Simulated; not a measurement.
Values are calculated unless marked as measured or tabulated.
Species: the cerium ion Ce2+. Configuration: [Kr] 4d10 4f2 5s2 5p5.75 5f0.25 (fractional occupations, a model configuration). Code: a radial shooting solver on a logarithmic mesh with Libxc functionals. Model: Dirac Kohn-Sham, BLYP, spin-unpolarised, spherical densities, finite nucleus; open shells are shared between the two j in proportion to 2j + 1; Fermi nuclear charge, rms radius 4.8771 fm.

Normalised radial functions P(r) = r R(r) (large component), r in bohr:

r          4f5/2    5f5/2
0.00431   0.0000   0.0000
0.005058  0.0000   0.0000
0.005936  0.0000   0.0000
0.006966  0.0000   0.0000
0.00824   0.0000   0.0000
0.00967   0.0000   0.0000
0.01135   0.0000   0.0000
0.01332   0.0000   0.0000
0.01563   0.0001   0.0000
0.01834   0.0001   0.0000
0.02152   0.0002   0.0000
0.02526   0.0004   0.0001
0.02964   0.0008   0.0001
0.03506   0.0014   0.0002
0.04114   0.0024   0.0004
0.04828   0.0041   0.0007
0.05666   0.0069   0.0012
0.06649   0.0115   0.0021
0.07802   0.0189   0.0034
0.09156   0.0305   0.0054
0.1075    0.0481   0.0085
0.1261    0.0740   0.0131
0.1492    0.1133   0.0201
0.175     0.1650   0.0293
0.2054    0.2330   0.0413
0.2411    0.3182   0.0563
0.2829    0.4191   0.0741
0.332     0.5310   0.0936
0.3896    0.6458   0.1135
0.4572    0.7526   0.1315
0.5365    0.8391   0.1453
0.6346    0.8946   0.1525
0.7447    0.9073   0.1510
0.874     0.8817   0.1407
1.026     0.8237   0.1220
1.204     0.7419   0.0955
1.412     0.6456   0.0616
1.657     0.5424   0.0202
1.945     0.4390  -0.0288
2.283     0.3414  -0.0857
2.7       0.2503  -0.1537
3.169     0.1770  -0.2248
3.718     0.1177  -0.2967
4.364     0.0721  -0.3595
5.121     0.0399  -0.4034
6.009     0.0197  -0.4207
7.052     0.0085  -0.4001
8.275     0.0031  -0.3396
9.711     0.0009  -0.2519
11.49     0.0002  -0.1552
13.48     0.0000  -0.0808
15.82     0.0000  -0.0338
18.56     0.0000  -0.0110
21.79     0.0000  -0.0027

4f5/2: eigenvalue -14.801 eV, 0 radial nodes, <r> = 1.19 bohr, 90 % of the charge inside 2.12 bohr. 5f5/2: eigenvalue -4.980 eV, 1 radial node at r = 1.78 bohr, <r> = 6.71 bohr, 90 % of the charge inside 9.87 bohr.

Cost: the calculation behind this took 0.23 s on one thread (processor not recorded).
